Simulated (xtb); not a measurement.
C$_{6}$H$_{5}$, charge +1, singlet, geometry from GFN2-xTB (a state made from the parent by changing its charge); xtb with GFN1-xTB.

The xtb input:
```
$ xtb mol.xyz --gfn 1 --chrg 1 --uhf 0 --json

# file mol.xyz
11

C     -1.20625571     0.30686346     0.01768822
C     -0.47037511     1.40125300     0.00954867
C      0.89466640     1.01448359    -0.01054969
C      1.25177523    -0.31844333    -0.01835571
C      0.30117292    -1.31869719    -0.00698579
C     -1.08274824    -1.00614870     0.01322593
H     -0.76997613     2.43505510     0.01592288
H      1.62193312     1.81476787    -0.01917587
H      2.30089124    -0.58533149    -0.03373968
H      0.55764352    -2.36923774    -0.01278488
H     -1.83990468    -1.77111870     0.02234774
```

### Question
Predict the main parts of the log of this xtb run.

### Answer

```
   ID    Z sym.   atoms
    1    6 C      1-6
    2    1 H      7-11

           -------------------------------------------------
          |                Calculation Setup                |
           -------------------------------------------------

           -------------------------------------------------
          |                 G F N 1 - x T B                 |
           -------------------------------------------------

          ...................................................
          :                      SETUP                      :
          :.................................................:
          :  # basis functions                  34          :
          :  # atomic orbitals                  34          :
          :  # shells                           22          :
          :  # electrons                        28          :
          :  # halogen bonds                     0          :
          :  max. iterations                   250          :
          :  Hamiltonian                  GFN1-xTB          :
          :  restarted?                      false          :
          :  GBSA solvation                  false          :
          :  PC potential                    false          :
          :  electronic temp.          300.0000000     K    :
          :  accuracy                    1.0000000          :
          :  -> integral cutoff          0.2500000E+02      :
          :  -> integral neglect         0.1000000E-07      :
          :  -> SCF convergence          0.1000000E-05 Eh   :
          :  -> wf. convergence          0.2000000E-04 e    :
          :  Broyden damping             0.4000000          :
          :  net charge                          1          :
          :  unpaired electrons                  0          :
          ...................................................

 iter      E             dE          RMSdq      gap      omega  full diag
   1    -15.0335955 -0.150336E+02  0.940E+00    2.91       0.0  T
   2    -15.0757043 -0.421088E-01  0.554E+00    1.81       1.0  T
   3    -15.0347796  0.409247E-01  0.235E+00    3.13       1.0  T
   4    -15.0897305 -0.549509E-01  0.224E-01    2.27       1.0  T
   5    -15.0899410 -0.210472E-03  0.604E-02    2.24       1.0  T
   6    -15.0899797 -0.387150E-04  0.521E-03    2.22       5.8  T
   7    -15.0899801 -0.364217E-06  0.439E-03    2.22       6.9  T
   8    -15.0899802 -0.984124E-07  0.278E-04    2.22     108.4  T
   9    -15.0899802 -0.867919E-09  0.682E-05    2.22     442.2  T
  10    -15.0899802 -0.346336E-10  0.288E-05    2.22    1046.7  T

   *** convergence criteria satisfied after 10 iterations ***

         :::::::::::::::::::::::::::::::::::::::::::::::::::::
         ::                     SUMMARY                     ::
         :::::::::::::::::::::::::::::::::::::::::::::::::::::
         :: total energy             -14.782031122341 Eh    ::
         :: gradient norm              0.010321747448 Eh/a0 ::
         :: HOMO-LUMO gap              2.223638148945 eV    ::
         ::.................................................::
         :: SCC energy               -15.089980183807 Eh    ::
         :: -> electrostatic           0.120175331400 Eh    ::
         :: repulsion energy           0.312180675560 Eh    ::
         :: dispersion energy         -0.004231614094 Eh    ::
         :: halogen bond corr.         0.000000000000 Eh    ::
         :: add. restraining           0.000000000000 Eh    ::
         :: total charge               1.000000000000 e     ::
         :::::::::::::::::::::::::::::::::::::::::::::::::::::

           -------------------------------------------------
          |                Property Printout                |
           -------------------------------------------------

    * Orbital Energies and Occupations

         #    Occupation            Energy/Eh            Energy/eV
      -------------------------------------------------------------
[...]
         9        2.0000           -0.7581664             -20.6308
        10        2.0000           -0.7519050             -20.4604
        11        2.0000           -0.7183796             -19.5481
        12        2.0000           -0.7003236             -19.0568
        13        2.0000           -0.6782044             -18.4549
        14        2.0000           -0.6701967             -18.2370 (HOMO)
        15                         -0.5884795             -16.0133 (LUMO)
        16                         -0.5031690             -13.6919
        17                         -0.4787002             -13.0261
        18                         -0.3610167              -9.8238
        19                         -0.3084807              -8.3942
        20                         -0.3025218              -8.2320
        21                         -0.2945597              -8.0154
        22                         -0.2865636              -7.7978
        23                         -0.2660636              -7.2400
        24                         -0.0248815              -0.6771
        25                         -0.0145268              -0.3953
       ...                                ...                  ...
        34                          0.5446958              14.8219
      -------------------------------------------------------------
                  HL-Gap            0.0817172 Eh            2.2236 eV
             Fermi-level           -0.6293381 Eh          -17.1252 eV

  Mulliken/CM5 charges         n(s)   n(p)   n(d)
     1C     0.22000  0.21283   1.197  2.583  0.000
     2C     0.02354 -0.02983   1.068  2.908  0.000
     3C     0.04525 -0.01056   1.084  2.871  0.000
     4C     0.00113 -0.05452   1.065  2.933  0.000
     5C     0.04525 -0.01056   1.084  2.871  0.000
     6C     0.02354 -0.02983   1.068  2.908  0.000
     7H     0.14431  0.20049   0.856  0.000  0.000
     8H     0.11783  0.17405   0.882  0.000  0.000
     9H     0.11703  0.17337   0.883  0.000  0.000
    10H     0.11783  0.17405   0.882  0.000  0.000
    11H     0.14431  0.20049   0.856  0.000  0.000

Wiberg/Mayer (AO) data.
largest (>0.10) Wiberg bond orders for each atom

 ---------------------------------------------------------------------------
     #   Z sym  total        # sym  WBO       # sym  WBO       # sym  WBO
 ---------------------------------------------------------------------------
     1   6 C    3.688 --     6 C    1.617     2 C    1.617     5 C    0.120
                             3 C    0.120
     2   6 C    3.973 --     1 C    1.617     3 C    1.251     7 H    0.925
                             5 C    0.142
     3   6 C    3.963 --     4 C    1.471     2 C    1.251     8 H    0.939
                             6 C    0.142     1 C    0.120
     4   6 C    3.988 --     5 C    1.471     3 C    1.471     9 H    0.937
     5   6 C    3.963 --     4 C    1.471     6 C    1.251    10 H    0.939
                             2 C    0.142     1 C    0.120
     6   6 C    3.973 --     1 C    1.617     5 C    1.251    11 H    0.925
                             3 C    0.142
     7   1 H    0.978 --     2 C    0.925
     8   1 H    0.986 --     3 C    0.939
     9   1 H    0.986 --     4 C    0.937
    10   1 H    0.986 --     5 C    0.939
    11   1 H    0.978 --     6 C    0.925
 ---------------------------------------------------------------------------

Topologies differ in total number of bonds
Writing topology from bond orders to xtbtopo.mol

 dipole moment from electron density (au)
     X       Y       Z
  -0.4005   0.1019   0.0059  total (Debye):    1.050

           -------------------------------------------------
          | TOTAL ENERGY              -14.782031122341 Eh   |
          | GRADIENT NORM               0.010321747448 Eh/α |
          | HOMO-LUMO GAP               2.223638148945 eV   |
           -------------------------------------------------

normal termination of xtb
```
